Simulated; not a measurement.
Task: Successive ionisation energies (eV) of one element, from differences of total energies of ions in their ground configurations, starting at charge 0: 5.630, 10.324, 31.610, 47.748, 65.125, 83.596, 103.06, 103.07, 125.14. All-electron calculation, non-relativistic Kohn-Sham, LDA (Slater exchange, Perdew-Wang correlation), spin-unpolarised, spherical densities, point nucleus; relativity is left out, which matters for an element this heavy. Program: a radial shooting solver on a logarithmic mesh with Libxc functionals. Which element is it?

Result: Berkelium (Z = 97). The first species listed is Bk in [Rn] 5f9 7s2, the last Bk8+ in [Hg] 5f6 6p3.

Run times: 10 timed runs behind this needed 0.15 to 5.1 s of wall time each (median 0.16 s), on one thread (processor not recorded).
